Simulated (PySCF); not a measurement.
Computed with PBE-D3(BJ)/def2-TZVP // B3LYP-D3(BJ)/def2-SVP (PySCF). Isolated molecules, 0 K electronic values unless said otherwise. One relaxed conformer stands for a flexible species; it need not be the lowest. Excitations are Tamm–Dancoff values on a coarser integration grid. The basis has no diffuse functions, so Rydberg states are missing or too high.

Reference species (SMILES): `C[C@@H](CC[SiH3])C(F)(F)F` (C–C–C–C torsion -64°, C–C–C–Si torsion -177°) (neutral, multiplicity 1).

```yaml
LUMO: -0.32 eV
T1 excitation (TDA): 6.95 eV
```

Changed species: `FC(F)(F)[C@@]([SiH3])(C)CC` (C–C–C–Si torsion 56°).

Task: Predict the effect on the LUMO and T1 excitation (TDA).

Result: the LUMO rises by 0.11 eV, to -0.21 eV; the T1 excitation (TDA) decreases by 0.07 eV, to 6.88 eV.
